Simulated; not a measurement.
Species: Rf5+. Configuration: [Rn] 5f13 (the NIST ground configuration).

Method: scalar-relativistic Kohn-Sham, BP86, spin-polarised, spherical densities, finite nucleus; open shells are filled with parallel spins first (spin-orbit coupling, left out, can overturn this in heavy ions); Fermi nuclear charge, rms radius 5.95 fm (estimated from 0.836 A^(1/3) + 0.57 fm); computed with a radial shooting solver on a logarithmic mesh with Libxc functionals.

Energy parts (eV):
| part | energy |
|---|---|
| total | -1046524.38 |
| kinetic | 1308917.90 |
| electron-nucleus | -2715146.81 |
| Hartree | 375865.88 |
| exchange-correlation | -16161.35 |

Orbitals (lengths in bohr, moments of r in powers of bohr; r(90%) holds 90 % of the orbital's charge):
orbital,occ.,eigenvalue (eV),r(90%),<r^2>,<r>,<r^4>
1s up,1,-157719.4,0.0211,0.0001811,0.01124,9.863e-08
1s down,1,-157719.4,0.0211,0.0001811,0.01124,9.863e-08
2s up,1,-31041.80,0.0742,0.002660,0.04712,0.00001262
2s down,1,-31041.79,0.0742,0.002660,0.04712,0.00001262
2p up,3,-24474.69,0.0751,0.002576,0.04576,0.00001337
2p down,3,-24474.68,0.0751,0.002576,0.04576,0.00001337
3s up,1,-8179.276,0.180,0.01713,0.1222,0.0004446
3s down,1,-8179.092,0.180,0.01713,0.1222,0.0004446
3p up,3,-6404.471,0.194,0.01949,0.1295,0.0005947
3p down,3,-6404.271,0.194,0.01949,0.1295,0.0005946
3d up,5,-5150.121,0.183,0.01645,0.1187,0.0004697
3d down,5,-5149.962,0.183,0.01645,0.1187,0.0004697
4s up,1,-2272.628,0.374,0.07715,0.2615,0.008480
4s down,1,-2272.511,0.374,0.07716,0.2615,0.008480
4p up,3,-1696.091,0.414,0.09383,0.2875,0.01274
4p down,3,-1695.997,0.414,0.09383,0.2875,0.01274
4d up,5,-1217.995,0.437,0.1012,0.2969,0.01556
4d down,5,-1217.888,0.437,0.1012,0.2969,0.01555
4f up,7,-747.3571,0.436,0.09403,0.2850,0.01511
4f down,7,-747.1841,0.435,0.09402,0.2850,0.01510
5s up,1,-583.8511,0.739,0.3082,0.5251,0.1321
5s down,1,-583.3413,0.739,0.3080,0.5249,0.1320
5p up,3,-396.5058,0.850,0.4028,0.5992,0.2297
5p down,3,-395.8703,0.849,0.4026,0.5990,0.2295
5d up,5,-229.1771,0.993,0.5339,0.6861,0.4240
5d down,5,-228.4768,0.993,0.5338,0.6860,0.4241
5f up,7,-75.8426,1.40,0.9669,0.9045,1.689
5f down,6,-75.1825,1.40,0.9713,0.9062,1.710
6s up,1,-134.2922,1.58,1.401,1.122,2.770
6s down,1,-133.7656,1.59,1.404,1.123,2.785
6p up,3,-88.0690,1.97,2.134,1.383,6.538
6p down,3,-87.7124,1.97,2.142,1.386,6.590
6d up,0,-49.4115,2.70,3.909,1.866,22.72
6d down,0,-49.2364,2.71,3.929,1.871,22.96
7s up,0,-46.7061,3.38,6.445,2.412,57.27
7s down,0,-46.6096,3.39,6.466,2.416,57.64
7p up,0,-34.8655,4.19,9.894,2.987,134.6
7p down,0,-34.8021,4.19,9.927,2.992,135.5

The highest occupied level is 5f down at -75.183 eV. The spin density at the nucleus is -5.12 e/bohr^3 (1s 0.01, 2s -1.27, 3s -8.72, 4s 8.14, 5s -24.26, 6s 20.99). Spin moment in Bohr magnetons: 1. The density falls to 0.001 e/bohr^3 at r = 2.92 bohr. The electron density at the nucleus is 1.952e+07 e/bohr^3 (large components only).

The calculation behind this took 0.39 s on one thread (processor not recorded).
